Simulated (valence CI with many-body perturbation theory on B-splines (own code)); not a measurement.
## Which ion has this spectrum?

A relativistic CI+MBPT calculation for an atom or ion with 41 electrons gives these levels (cm⁻¹):

```
   J  Parity        E     g
 5/2    even        0  1.22
 5/2    even   682434  1.32
 7/2    even   736988  1.17
 3/2    even   746214  1.11
11/2    even   747933  1.09
 9/2    even   773298  1.13
 5/2    even   792653  1.12
 7/2    even   811370  1.05
 1/2    even   816378  1.70
 3/2    even   904659  0.81
 5/2    even  1412242  1.34
 7/2    even  1457975  1.21
11/2    even  1463894  1.09
 9/2    even  1471410  1.14
```

The energies are calculated, and their last digits are not significant.

Q: Which is it?
A. Es58+
B. Rf63+
C. Cf57+
D. Md60+

A: D. Md60+, ground level (4d3/2^4 4d5/2) J=5/2.

Time and hardware: the calculation behind this took 5.2 min of wall time on one thread of Intel Xeon at 2.3 GHz. The host was shared, so the time is rough.
